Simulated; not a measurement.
Polarisabilities and homonuclear dispersion coefficients (atomic units). All-electron calculation, scalar-relativistic Kohn-Sham, LB94 model potential, spin-polarised, spherical densities, finite nucleus; open shells are filled with parallel spins first (spin-orbit coupling, left out, can overturn this in heavy ions); Fermi nuclear charge, rms radius of each element as measured or else 0.836 A^(1/3) + 0.57 fm. Program: a radial shooting solver on a logarithmic mesh with Libxc functionals. Response by self-consistent Sternheimer equations with the Hartree and adiabatic LDA kernel, the relativistic mass of each level held fixed and spin-orbit coupling left out. For heavy and open-shell atoms this level of theory can miss by tens of per cent. "Uncoupled" leaves out the induced potential. Quadrupole and octupole values are given only where no p, d or f shell is open.

species      configuration  alpha1 (bohr^3)  alpha1, uncoupled     C6  recommended alpha1
Gd        [Xe] 4f7 5d1 6s2            111.5              207.7   1537          158 +/- 20
Pr            [Xe] 4f3 6s2            157.3              293.6   2429          216 +/- 20
Ni            [Ar] 3d8 4s2            34.96              62.34  245.9            49 +/- 3
Pa+           [Rn] 5f2 7s2            71.34              134.9  902.2                   -
Kr3+     [Ar] 3d10 4s2 4p3            5.375              8.448  21.25                   -
Pm            [Xe] 4f5 6s2            143.3              260.8   2106          200 +/- 20
Os       [Xe] 4f14 5d6 6s2            42.37              86.53  450.2            57 +/- 3
In       [Kr] 4d10 5s2 5p1            50.82              76.74  467.2            65 +/- 4

Recommended values: Schwerdtfeger and Nagle, table of static dipole polarisabilities (2023 update), measured or computed.

Cost: 8 timed runs behind this took 1.7 to 5 s of wall time each (median 4.2 s), on one thread (processor not recorded).
